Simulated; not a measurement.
## CO2 ··· H2Te

The pair of CO2 (SMILES O=C=O, atoms 1–3) and H2Te (SMILES [TeH2], atoms 4–6), both closed shells, in one local arrangement (a lower one may exist), relaxed at PBE0-D4/def2-TZVP:

```xyz
6
angstrom
O 0.7566 0.9686 -1.8910
C 0.0490 0.0541 -1.9269
O -0.6614 -0.8573 -1.9829
Te 0.5456 -0.5235 1.7537
H -1.0814 -0.7355 1.9739
H 0.3915 1.0935 2.0732
```

Computed with an electronic-structure code (basis: def2-TZVPPD, with def2-QZVPPD for the basis limit); correlated methods freeze the cores. Filled d shells of the heavier atoms are correlated. Core potentials replace the inner electrons of the atoms past krypton. The def2 sets are not built for correlating such inner shells, so the correlated values are less sure here. B3LYP uses VWN-RPA correlation. Extrapolation: Hartree–Fock as exp(−7.88 √X), correlation as X^−2.97. Interaction energies count from these two fragments, frozen as in the pair, with the counterpoise correction; negative means bound.

Question: What is the interaction energy by CCSD(T) at an estimated basis limit (MP2 extrapolated from triple and quadruple zeta, plus CCSD(T) − MP2 in triple zeta)? (An estimate is asked for; the value comes from the calculation.)

Answer: The calculation gives: -1.49 kcal/mol. Hartree–Fock alone gives 0.34 kcal/mol at the basis limit, so without correlation the pair would not bind at this distance. It counts from the two fragments frozen as in the pair.

The same quantity by other methods in triple zeta, and each one's difference from that estimate:
| method | E_int (kcal/mol) | difference |
| --- | --- | --- |
| PBE-D4 | -1.94 | -0.44 |
| revPBE-D4 | -1.68 | -0.19 |
| BLYP-D4 | -1.72 | -0.22 |
| r2SCAN-D4 | -1.51 | -0.02 |
| B97M-V | -1.50 | 0.00 |
| PBE0-D4 | -1.79 | -0.30 |
| B3LYP-D4 | -1.77 | -0.28 |
| HSE06-D4 | -1.79 | -0.30 |
| wB97X-V | -1.55 | -0.06 |
| wB97M-V | -1.59 | -0.10 |
| B2PLYP | -0.65 | 0.84 |
| HF | 0.33 | 1.82 |
| MP2 | -1.37 | 0.12 |
| CCSD | -0.92 | 0.57 |
| CCSD(T) | -1.18 | 0.32 |
Differences are method less estimate.

Question: Which atoms make the shortest contact between the fragments?

Answer: C2 and Te4, 3.76 Å apart.

Basis-set superposition shift (counterpoise-corrected less uncorrected): CCSD(T) 0.58; MP2 0.58; HF 0.03; PBE0-D4 0.03; wB97M-V 0.05 kcal/mol.

No T1 diagnostic of these runs exceeds 0.019.

For scale, one of the runs: CCSD(T)/def2-TZVPPD, 210 basis functions, launched by `dft run in.yaml --threads 4 --pin off --events-out ev --progress --plain --max-ram 9574MiB`. The run took 91 s on 4 CPU threads of an Arm Neoverse V2 (shared host), with 3.4 GiB of host memory at its peak.
